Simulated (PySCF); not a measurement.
Level of theory: PBE-D3(BJ)/def2-TZVP // BP86-D3(BJ)/def2-SVP in PySCF. All species are isolated molecules in the gas phase. One relaxed conformer stands for a flexible species; it need not be the lowest. 

Reference species: [Zr(Cl)2(CH3)2] (neutral, multiplicity 1).

```yaml
HOMO–LUMO gap: 4.00 eV
mean_distance_from_the_central_atom_to_its_bonded_neighbours: 2.278 Å
```

Changed species: [Zr(Cl)4] (0 of 4 Cl replaced by CH3; the reference has 2 of 4 Cl replaced by CH3).

What does the change do to the HOMO–LUMO gap and mean distance from the central atom to its bonded neighbours?

the HOMO–LUMO gap goes up by 0.79 eV, to 4.79 eV; the mean distance from the central atom to its bonded neighbours rises by 0.057 Å, to 2.335 Å.
